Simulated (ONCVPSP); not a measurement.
**Building the ONCV potential for Ac (Z = 89) (LDA (Perdew-Wang 92), scalar-relativistic).**

The input file (ONCVPSP 4.0.1):

```
# ATOM AND REFERENCE CONFIGURATION
# atsym  z   nc   nv     iexc    psfile
  Ac 89.00   13    4  -001012      upf
#
#   n    l    f
    1    0    2.00
    2    0    2.00
    2    1    6.00
    3    0    2.00
    3    1    6.00
    3    2   10.00
    4    0    2.00
    4    1    6.00
    4    2   10.00
    4    3   14.00
    5    0    2.00
    5    1    6.00
    5    2   10.00
    6    0    2.00
    6    1    6.00
    6    2    1.00
    7    0    2.00
#
# PSEUDOPOTENTIAL AND OPTIMIZATION
# lmax
    3
#
#   l,   rc,      ep,       ncon, nbas, qcut
    0    2.45    0.00    4    8    5.60
    1    2.35    0.00    3    6    4.80
    2    4.00    0.00    5    9    4.00
    3    3.80    0.40    3    6    3.40
#
# LOCAL POTENTIAL
# lloc, lpopt,  rc(5),   dvloc0
    4    5    2.00    2.00
#
# VANDERBILT-KLEINMAN-BYLANDER PROJECTORs
# l, nproj, debl
    0    2    3.60
    1    3    3.90
    2    3    3.60
    3    2    0.40
#
# MODEL CORE CHARGE
# icmod, fcfact, rcfact
    1    0.70    0.00
#
# LOG DERIVATIVE ANALYSIS
# epsh1, epsh2, depsh
   -3.00    5.00    0.02
#
# OUTPUT GRID
# rlmax, drl
    6.00    0.01
#
# TEST CONFIGURATIONS
# ncnf
    4
# nvcnf
#   n    l    f
    4
    6    0    2.00
    6    1    6.00
    6    2    1.00
    7    0    1.00
#
    4
    6    0    2.00
    6    1    6.00
    6    2    1.00
    7    0    0.00
#
    4
    6    0    2.00
    6    1    6.00
    6    2    0.00
    7    0    0.00
#
    4
    6    0    2.00
    6    1    6.00
    6    2    1.00
    7    0    1.50
#
```

Command:

```bash
oncvpsp.x < Ac.dat > Ac.out
```

Resulting log (shortened: citation, most of the input echo, consistency checks and plot data are left out):

```
ONCVPSP  (Optimized Norm-Conservinng Vanderbilt PSeudopotential)
scalar-relativistic version 4.0.1

#   n    l    f        energy (Ha)
    1    0    2.00    -3.9337951E+03
    2    0    2.00    -7.2625306E+02
    2    1    6.00    -6.0982084E+02
    3    0    2.00    -1.8109062E+02
    3    1    6.00    -1.4850420E+02
    3    2   10.00    -1.1881566E+02
    4    0    2.00    -4.4963459E+01
    4    1    6.00    -3.4308379E+01
    4    2   10.00    -2.3114909E+01
    4    3   14.00    -1.1063478E+01
    5    0    2.00    -9.6603251E+00
    5    1    6.00    -6.4349827E+00
    5    2   10.00    -2.9465798E+00
    6    0    2.00    -1.5004633E+00
    6    1    6.00    -7.4421212E-01
    6    2    1.00    -8.7215785E-02
    7    0    2.00    -1.5014197E-01

Reference configufation results
  iterations    23
  all-electron total energy (Ha)   -2.56908115D+04

Begin loop to  construct optimized pseudo wave functions
and semi-local pseudopoentials for all angular momenta

Calculating optimized projector #   1

 for l=   0

    Fraction of norm inside rc  0.939255
    Optimizing pswf for qcut=   5.60 a_B^-1,  ecut=  15.68 Ha
    Residual kinetic energy error=  2.02D-07 Ha

    Energy error per electron        Cutoff
         Ha          eV             Ha
         0.01000     0.27211        7.70
         0.00100     0.02721       10.16
         0.00010     0.00272       11.98
         0.00001     0.00027       13.38

Calculating optimized projector #   2

 for l=   0

    Fraction of norm inside rc  0.069249
    Optimizing pswf for qcut=   5.60 a_B^-1,  ecut=  15.68 Ha
    Residual kinetic energy error=  2.71D-07 Ha

    Energy error per electron        Cutoff
         Ha          eV             Ha
         0.01000     0.27211        6.27
         0.00100     0.02721        9.28
         0.00010     0.00272       11.54
         0.00001     0.00027       13.29

   Wellstate for l =  1  n =  9
     eigenvalue =   3.1558
     asymptotic potential =   3.6558
     half-point radius =  4.2871

   Wellstate for l =  1  n = 10
     eigenvalue =   7.0558
     asymptotic potential =   7.5558
     half-point radius =  3.7311

Calculating optimized projector #   1

 for l=   1

    Fraction of norm inside rc  0.746672
    Optimizing pswf for qcut=   4.81 a_B^-1,  ecut=  11.55 Ha
    Residual kinetic energy error=  2.39D-05 Ha

    Energy error per electron        Cutoff
         Ha          eV             Ha
         0.01000     0.27211        4.85
         0.00100     0.02721        8.39
         0.00010     0.00272       10.46
         0.00001     0.00027       19.83

Calculating optimized projector #   2

 for l=   1

    Fraction of norm inside rc  0.135742
    Optimizing pswf for qcut=   4.81 a_B^-1,  ecut=  11.55 Ha
    Residual kinetic energy error=  4.88D-04 Ha

    Energy error per electron        Cutoff
         Ha          eV             Ha
         0.01000     0.27211        8.66
         0.00100     0.02721       11.04
         0.00010     0.00272       25.47
         0.00001     0.00027       40.51

Calculating optimized projector #   3

 for l=   1

    Fraction of norm inside rc  0.107979
    Optimizing pswf for qcut=   4.81 a_B^-1,  ecut=  11.55 Ha
    Residual kinetic energy error=  7.65D-02 Ha

    Energy error per electron        Cutoff
         Ha          eV             Ha
         0.01000     0.27211       17.41
         0.00100     0.02721       34.28
         0.00010     0.00272       41.03
         0.00001     0.00027       59.14

   Wellstate for l =  2  n = 11
     eigenvalue =   3.5128
     asymptotic potential =   4.0128
     half-point radius =  6.7178

   Wellstate for l =  2  n = 14
     eigenvalue =   7.1128
     asymptotic potential =   7.6128
     half-point radius =  6.7838

Calculating optimized projector #   1

 for l=   2

    Fraction of norm inside rc  0.688928
    Optimizing pswf for qcut=   4.00 a_B^-1,  ecut=   8.01 Ha
    Residual kinetic energy error=  9.34D-09 Ha

    Energy error per electron        Cutoff
         Ha          eV             Ha
         0.01000     0.27211        2.67
         0.00100     0.02721        3.86
         0.00010     0.00272        4.89
         0.00001     0.00027        5.78

Calculating optimized projector #   2

 for l=   2

    Fraction of norm inside rc  0.201070
    Optimizing pswf for qcut=   4.00 a_B^-1,  ecut=   8.01 Ha
    Residual kinetic energy error=  1.04D-04 Ha

    Energy error per electron        Cutoff
         Ha          eV             Ha
         0.01000     0.27211        5.45
         0.00100     0.02721        6.33
         0.00010     0.00272        8.83
         0.00001     0.00027       23.86

Calculating optimized projector #   3

 for l=   2

    Fraction of norm inside rc  0.132875
    Optimizing pswf for qcut=   4.00 a_B^-1,  ecut=   8.01 Ha
    Residual kinetic energy error=  1.55D-01 Ha

    Energy error per electron        Cutoff
         Ha          eV             Ha
         0.01000     0.27211       11.43
         0.00100     0.02721       27.56
         0.00010     0.00272       31.54
         0.00001     0.00027       40.10

WARNING wellstate: localized bound state found for n= 5 l= 3
WARNING this state with energy -0.00437353
WARNING will be used for the first projector

   Wellstate for l =  3  n =  7
     eigenvalue =   0.3956
     asymptotic potential =   0.8956
     half-point radius = 11.0429

Calculating optimized projector #   1

 for l=   3

    Fraction of norm inside rc  0.889370
    Optimizing pswf for qcut=   3.40 a_B^-1,  ecut=   5.78 Ha
    Residual kinetic energy error=  1.35D-03 Ha

    Energy error per electron        Cutoff
         Ha          eV             Ha
         0.01000     0.27211        4.96
         0.00100     0.02721        6.12
         0.00010     0.00272       23.48

Calculating optimized projector #   2

 for l=   3

    Fraction of norm inside rc  0.155065
    Optimizing pswf for qcut=   3.40 a_B^-1,  ecut=   5.78 Ha
    Residual kinetic energy error=  4.39D-03 Ha

    Energy error per electron        Cutoff
         Ha          eV             Ha
         0.01000     0.27211        5.24
         0.00100     0.02721        9.20
         0.00010     0.00272       15.22
         0.00001     0.00027       27.39

Construct Vanderbilt / Kleinmman-Bylander projectors

B matrix Hermiticity error, ll=   0
   1   2    1.1464E-04

  Orthonormal projector coefficients  5.1444E+00 -6.4078E-02

B matrix Hermiticity error, ll=   1
   1   2    3.4059E-04
   1   3   -5.5845E-04
   2   3    3.1637E-04

  Orthonormal projector coefficients  6.6802E+00  2.1089E+00  4.1996E-01

B matrix Hermiticity error, ll=   2
   1   2    1.4306E-04
   1   3   -1.8589E-04
   2   3    1.0606E-04

  Orthonormal projector coefficients  3.3273E+00  1.7363E+00  2.3184E-01

B matrix Hermiticity error, ll=   3
   1   2   -2.5430E-05

  Orthonormal projector coefficients -1.6481E+00 -9.2983E-01

Model core correction analysis
  based on d2Exc/dn_idn_j

d2excae - all-electron derivatives

   -2.100980D-02   -1.738864D-02   -5.197807D-03   -1.890433D-03
   -1.738860D-02   -1.870565D-02   -9.156887D-03   -3.670080D-03
   -5.197791D-03   -9.156783D-03   -1.115534D-02   -8.210429D-03
   -1.890408D-03   -3.669841D-03   -8.210081D-03   -8.095499D-03

d2excps - pseudofunction derivatives with no core correction

   -3.542581D-02   -2.516828D-02   -6.861811D-03   -3.294507D-03
   -2.516949D-02   -2.305903D-02   -1.021308D-02   -4.380345D-03
   -6.862073D-03   -1.021308D-02   -1.136171D-02   -8.324213D-03
   -3.294831D-03   -4.380148D-03   -8.323865D-03   -8.250571D-03

rms 2nd derivative error    4.747721E-03

Polynomial model core charge

d2excps - pseudofunction derivatives with core correction

   -2.024872D-02   -1.731000D-02   -5.737378D-03   -1.860261D-03
   -1.730993D-02   -1.855841D-02   -9.444174D-03   -3.702138D-03
   -5.737376D-03   -9.444075D-03   -1.118032D-02   -8.233595D-03
   -1.860228D-03   -3.701898D-03   -8.233245D-03   -8.094970D-03

rms 2nd derivative error    2.922138E-04

Pseudoatom total energy  -30.064160

Diagnostic tests using Vanderbilt-Kleinman-Bylander pseudopotentials
  1 or more projectors used as specified by nproj input data

   l    rcore       rmatch      e in        delta e   norm test  slope test

   0   2.4535569   2.5280522  -1.5004633  -0.0000022   1.0001629   1.0001579
   0   2.4535569   2.5280522  -0.1501420   0.0000010   1.0000171   1.0000192

   1   2.3529369   2.4243771  -0.7442121   0.0000124   1.0000757   1.0001075
   1   2.3529369   2.4243771   3.1557879   0.0001726   1.0002962   1.0002962
   1   2.3529369   2.4243771   7.0557879   0.0001775   1.0003480   1.0003480

   2   4.0071035   4.1287678  -0.0872158  -0.0000000   1.0000035   1.0000057
   2   4.0071035   4.1287678   3.5127842   0.0000176   1.0001484   1.0001484
   2   4.0071035   4.1287678   7.1127842   0.0000120   1.0000648   1.0000648

   3   3.8198536   3.9358326  -0.0043735  -0.0000596   0.9995491   0.9990580
   3   3.8198536   3.9358326   0.3956265  -0.0001591   1.0003326   1.0003326

 Testing for bound ghosts
   n   l    E NL Schr. Eq   E Basis Diag.   E Cutoff

   1   0       -1.500465       -1.500465     43.94
   2   0       -0.150141       -0.131888     43.94

   2   1       -0.744200       -0.744186     40.24

   3   2       -0.087216       -0.087044     34.52

   4   3       -0.004433       -0.004015     14.83

 Testing for highly-localized positive-energy ghosts
       l    <radius>/rc     E Basis Diag.   E Cutoff

       0        0.855012        5.119395     43.94  WARNING - GHOST(+)

       1        0.771641       10.568195     40.24  WARNING - GHOST(+)

Test configuration 0

   n   l     f        eae           eps        diff
   1   0  2.0000-3933.79509404
   2   0  2.0000 -726.25305520
   2   1  6.0000 -609.82083695
   3   0  2.0000 -181.09062172
   3   1  6.0000 -148.50420240
   3   2 10.0000 -118.81566312
   4   0  2.0000  -44.96345944
   4   1  6.0000  -34.30837850
   4   2 10.0000  -23.11490863
   4   3 14.0000  -11.06347787
   5   0  2.0000   -9.66032507
   5   1  6.0000   -6.43498270
   5   2 10.0000   -2.94657981
   6   0  2.0000   -1.50046330   -1.50046549   -2.19D-06
   6   1  6.0000   -0.74421212   -0.74419975    1.24D-05
   6   2  1.0000   -0.08721579   -0.08721583   -4.06D-08
   7   0  2.0000   -0.15014197   -0.15014102    9.54D-07

    Total energies and differences
      AE_ref= -2.56908115D+04  AE_tst= -2.56908115D+04  dif=  0.00D+00
      PS_ref= -3.00641602D+01  PS_tst= -3.00641602D+01  dif= -1.78D-14
      PSP excitation error=  1.78D-14

Test configuration 1

   n   l     f        eae           eps        diff
   1   0  2.0000-3934.01256516
   2   0  2.0000 -726.46999675
   2   1  6.0000 -610.03777545
   3   0  2.0000 -181.30758877
   3   1  6.0000 -148.72116692
   3   2 10.0000 -119.03259605
   4   0  2.0000  -45.18039089
   4   1  6.0000  -34.52529446
   4   2 10.0000  -23.33180333
   4   3 14.0000  -11.28036998
   5   0  2.0000   -9.87690752
   5   1  6.0000   -6.65144054
   5   2 10.0000   -3.16274739
   6   0  2.0000   -1.71533214   -1.71664796   -1.32D-03
   6   1  6.0000   -0.95741846   -0.95826607   -8.48D-04
   6   2  1.0000   -0.28070114   -0.28094478   -2.44D-04
   7   0  1.0000   -0.32789925   -0.32824492   -3.46D-04

    Total energies and differences
      AE_ref= -2.56908115D+04  AE_tst= -2.56905744D+04  dif=  2.37D-01
      PS_ref= -3.00641602D+01  PS_tst= -2.98267951D+01  dif=  2.37D-01
      PSP excitation error= -2.06D-04

Test configuration 2

   n   l     f        eae           eps        diff
   1   0  2.0000-3934.26520788
   2   0  2.0000 -726.72191275
   2   1  6.0000 -610.28968209
   3   0  2.0000 -181.55947982
   3   1  6.0000 -148.97305143
   3   2 10.0000 -119.28444915
   4   0  2.0000  -45.43215113
   4   1  6.0000  -34.77702066
   4   2 10.0000  -23.58349255
   4   3 14.0000  -11.53205035
   5   0  2.0000  -10.12794057
   5   1  6.0000   -6.90222054
   5   2 10.0000   -3.41297542
   6   0  2.0000   -1.96280337   -1.96625437   -3.45D-03
   6   1  6.0000   -1.20125093   -1.20357008   -2.32D-03
   6   2  1.0000   -0.49815289   -0.49861397   -4.61D-04

    Total energies and differences
      AE_ref= -2.56908115D+04  AE_tst= -2.56901510D+04  dif=  6.61D-01
      PS_ref= -3.00641602D+01  PS_tst= -2.94025583D+01  dif=  6.62D-01
      PSP excitation error= -1.04D-03

Test configuration 3

psatom: WARNING lschvkbb convergence error n,l,iter=   3   2   5
ea(ii),et,emin,emax -1.032488E-01 -1.135737E-01 -1.135737E-01 -1.135737E-01
run_config: WARNING for fully non-local PS atom, stg. 1
 WARNING no output for configuration 4

Test configuration 4

   n   l     f        eae           eps        diff
   1   0  2.0000-3933.89877054
   2   0  2.0000 -726.35648659
   2   1  6.0000 -609.92426762
   3   0  2.0000 -181.19407260
   3   1  6.0000 -148.60765251
   3   2 10.0000 -118.91909705
   4   0  2.0000  -45.06690436
   4   1  6.0000  -34.41181790
   4   2 10.0000  -23.21833920
   4   3 14.0000  -11.16690792
   5   0  2.0000   -9.76364063
   5   1  6.0000   -6.53825137
   5   2 10.0000   -3.04973477
   6   0  2.0000   -1.60314381   -1.60371178   -5.68D-04
   6   1  6.0000   -0.84629344   -0.84664305   -3.50D-04
   6   2  1.0000   -0.18021302   -0.18032615   -1.13D-04
   7   0  1.5000   -0.23632684   -0.23645387   -1.27D-04

    Total energies and differences
      AE_ref= -2.56908115D+04  AE_tst= -2.56907152D+04  dif=  9.63D-02
      PS_ref= -3.00641602D+01  PS_tst= -2.99677739D+01  dif=  9.64D-02
      PSP excitation error= -5.53D-05
```

The run took about 9.2 s on one core of a shared server CPU.
